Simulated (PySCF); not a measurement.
C6H7F3NP.
Atom-mapped SMILES: `[CH3:1][P:2]([n:3]1[cH:4][cH:5][cH:6][cH:7]1)[C:8]([F:9])([F:10])[F:11]` (hydrogens: H12, H13, H14 on C1; H15 on C4; H16 on C5; H17 on C6; H18 on C7)

The same species was optimised twice, with GFN2-xTB and with PBE0-D3(BJ)/def2-SVP (PySCF), and the same property calculations (PySCF, gas phase) were run on both structures.

| coordinate | GFN2-xTB | PBE0-D3(BJ)/def2-SVP | change |
| --- | --- | --- | --- |
| P2–N3 (Å) | 1.706 | 1.735 | +0.029 |
| P2–C8 (Å) | 1.910 | 1.891 | -0.019 |
| C4–C5 (Å) | 1.358 | 1.371 | +0.013 |
| C6–C7 (Å) | 1.360 | 1.372 | +0.012 |
| C5–C6 (Å) | 1.416 | 1.426 | +0.010 |
| C1–P2 (Å) | 1.844 | 1.834 | -0.010 |
| C8–F11 (Å) | 1.338 | 1.328 | -0.010 |
| N3–C7 (Å) | 1.377 | 1.383 | +0.006 |
| N3–C4 (Å) | 1.380 | 1.384 | +0.004 |
| C8–F10 (Å) | 1.343 | 1.339 | -0.004 |
| C8–F9 (Å) | 1.342 | 1.339 | -0.003 |
| C1–P2–C8 (°) | 94.7 | 96.9 | +2.2 |
| P2–C8–F9 (°) | 109.8 | 108.1 | -1.7 |
| F9–C8–F11 (°) | 107.4 | 108.4 | +1.0 |
| P2–N3–C7 (°) | 131.1 | 130.2 | -0.9 |
| N3–P2–C8 (°) | 98.3 | 99.2 | +0.9 |
| C1–P2–N3 (°) | 101.7 | 102.6 | +0.9 |
| F10–C8–F11 (°) | 106.9 | 107.6 | +0.7 |
| C4–N3–C7 (°) | 107.7 | 108.4 | +0.7 |
| C1–P2–N3–C4 (°) | 141 | 136 | -5 |
| C1–P2–C8–F9 (°) | -72 | -74 | -2 |

Rotational constants: A = 1774, B = 685.8, C = 643.5 MHz (GFN2-xTB) against A = 1771, B = 679.5, C = 635.9 MHz (PBE0-D3(BJ)/def2-SVP). Point groups within 0.08 Å: C1 and C1.

On the GFN2-xTB structure: HOMO (eV) -6.55 [PBE0/pcSseg-1]; LUMO (eV) -0.12 [PBE0/pcSseg-1]; dipole (D) 2.18 [PBE0/pcSseg-1]; GIAO shielding of C1 (ppm) 173.0 [PBE0/pcSseg-1]; GIAO shielding of P2 (ppm) 304.9 [PBE0/pcSseg-1]; GIAO shielding of N3 (ppm) 96.2 [PBE0/pcSseg-1]; GIAO shielding of C4/C7 (mean) (ppm) 57.5 [PBE0/pcSseg-1]; GIAO shielding of C5/C6 (mean) (ppm) 68.0 [PBE0/pcSseg-1]; GIAO shielding of C8 (ppm) 47.3 [PBE0/pcSseg-1]; GIAO shielding of F9/F10/F11 (mean) (ppm) 253.0 [PBE0/pcSseg-1].

What do these properties become on the PBE0-D3(BJ)/def2-SVP structure?

```tsv
property	level	on GFN2-xTB	on PBE0-D3(BJ)/def2-SVP	change
HOMO (eV)	PBE0/pcSseg-1	-6.55	-6.48	+0.07
LUMO (eV)	PBE0/pcSseg-1	-0.12	-0.04	+0.08
dipole (D)	PBE0/pcSseg-1	2.18	2.09	-0.09
energy, GFN2-xTB geometry as zero (kcal/mol)	PBE0/pcSseg-1	0.0	-0.8	-0.8
GIAO shielding of C1 (ppm)	PBE0/pcSseg-1	173.0	171.9	-1.1
GIAO shielding of P2 (ppm)	PBE0/pcSseg-1	304.9	294.7	-10.2
GIAO shielding of N3 (ppm)	PBE0/pcSseg-1	96.2	89.7	-6.5
GIAO shielding of C4/C7 (mean) (ppm)	PBE0/pcSseg-1	57.5	55.5	-2.0
GIAO shielding of C5/C6 (mean) (ppm)	PBE0/pcSseg-1	68.0	66.1	-1.9
GIAO shielding of C8 (ppm)	PBE0/pcSseg-1	47.3	49.4	+2.1
GIAO shielding of F9/F10/F11 (mean) (ppm)	PBE0/pcSseg-1	253.0	256.2	+3.2
```

The heavy atoms differ by 0.047 Å rms after alignment. Among bonds between heavy atoms P2–N3 changes most (+0.029 Å). Changes are differences of the printed values. Neither structure is proved a minimum here.

Conformer computed: `[CH3:1][P:2]([n:3]1[cH:4][cH:5][cH:6][cH:7]1)[C:8]([F:9])([F:10])[F:11]`: C1–P2–N3–C4 136°, C1–P2–C8–F9 -74°.

Wall time of the runs with 18 atoms in the input: PBE0/pcSseg-1 NMR shielding (2 runs), 2.8 to 3.1 min each; PBE0-D3(BJ)/def2-SVP geometry optimisation, 13 min. They ran on one thread of Intel Xeon at 2.5 GHz (where recorded). Each time covers all that its run computed. Some hosts were shared, so the times are rough.
